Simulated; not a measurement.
Reactions of `C[SiH2][CH2][AlH][F]`.

Calculated with an electronic-structure code (gas phase, PBE0-D4/def2-TZVP geometries, no zero-point term in ΔE). CBS: MP2 limit from def2 TZ/QZ plus the TZ coupled-cluster correction, frozen cores. This one scheme is used for every species. Triplets are unrestricted, without spin–orbit coupling. One conformer a species, not always the lowest. Close contacts that the SMILES don't draw, and that count in the energies: S···Al 2.56 Å in `[F][AlH][CH2][SiH2]S`.

Question: Order these by ΔE at CCSD(T)/CBS, lowest first. (Estimate.)
A. `C[SiH2][CH2][AlH][F]` + H–F → `F[CH2][AlH][F]` + `C[SiH3]`
B. `C[SiH2][CH2][AlH][F]` + H₂S → `[F][AlH][CH2][SiH2]S` + CH₄
C. `C[SiH2][CH2][AlH][F]` + H₂S → `[F][AlH][CH2]S` + `C[SiH3]`
D. `C[SiH2][CH2][AlH][F]` → `[F][AlH][CH2][SiH3]` + `[CH2]` (triplet)
E. `C[SiH2][CH2][AlH][F]` + `C#C` → `C#[C][AlH][F]` + `C[SiH2]C`
F. `C[SiH2][CH2][AlH][F]` + H₂ → `[F][AlH][CH2][SiH3]` + CH₄
G. `C[SiH2][CH2][AlH][F]` + CH₃NH₂ → `C[NH][AlH][F]` + `C[SiH2]C`
H. `C[SiH2][CH2][AlH][F]` + `C=NC(=N)O` → `C=NC(=N)OC` + `[F][AlH][CH2][SiH3]`

Answer: B (-101.2 kJ/mol), G (-81.4 kJ/mol), E (-48.8 kJ/mol), F (-25.1 kJ/mol), C (+73.9 kJ/mol), H (+86.3 kJ/mol), A (+142.9 kJ/mol), D (+478.0 kJ/mol).

Largest T1 diagnostic: 0.015, for `C=NC(=N)O`.

Wall times of runs on species here (2 to 13 atoms): PBE0-D4/def2-TZVP relaxation (18 runs), 0.15 s to 2.8 min each; PBE0-D4/def2-TZVP vibrational analysis (17 runs), 0.15 s to 3.7 min each. They ran on 2 to 4 threads of various AMD EPYC, Arm Neoverse and Intel Xeon processors (where recorded). Some hosts were shared with other jobs. The program was a development build.
